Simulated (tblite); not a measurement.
Calculated harmonic vibrations of the isolated species, GFN2-xTB (tblite), most abundant isotopes, no scaling. Against measured fundamentals such values can be off by several per cent, at times by over 20. Modes of hydrogen on silicon and sulfur can be 10 to 20 % off. One conformer each. Open shells enter through the occupations alone, without spin polarisation, and single modes of such species can be off by tens of per cent. Thermal functions are those of the rigid rotor and harmonic oscillator, without mixing of conformers.

Task: Order these by their heat capacity Cp at 500 K, highest first (J/(mol K)).
A. `[SiH2]S` [radical]
B. `C[C@]12C=C[C@@]1(Cl)C=C2`
C. `CP([SiH3])C1=CC=CO1`
D. `CO[SiH2][Si@@H](S)OC`

Result: D (237.9), C (233.9), B (193.2), A (75.2).

```tsv
SMILES	atoms	mass (u)	symmetry number	modes under 300 cm⁻¹	ZPE (kJ/mol)	S translation (J/(mol K))	S rotation	S vibration	S spin	S	Cp
CO[SiH2][Si@@H](S)OC	17	153.99	1	12	307.2	182.4	132.0	266.7	0.0	581.2	237.9
CP([SiH3])c1ccco1	17	144.02	1	8	316.0	181.6	129.4	212.0	0.0	523.0	233.9
C[C@]12C=C[C@@]1(Cl)C=C2	15	126.02	1	4	298.7	179.9	124.7	133.2	0.0	437.8	193.2
[SiH2]S	5	62.97	1	1	61.5	171.3	98.3	40.7	5.8	316.0	75.2
```

Entropies and Cp are for 500 K and 1 bar.

Time and hardware: 3 of the runs behind this (GFN2-xTB harmonic vibrations; inputs of 15 to 17 atoms) took 0.53 to 2.6 s of wall time each, on one thread of various AMD EPYC and Arm Neoverse processors. The hosts were shared, so the times are rough.
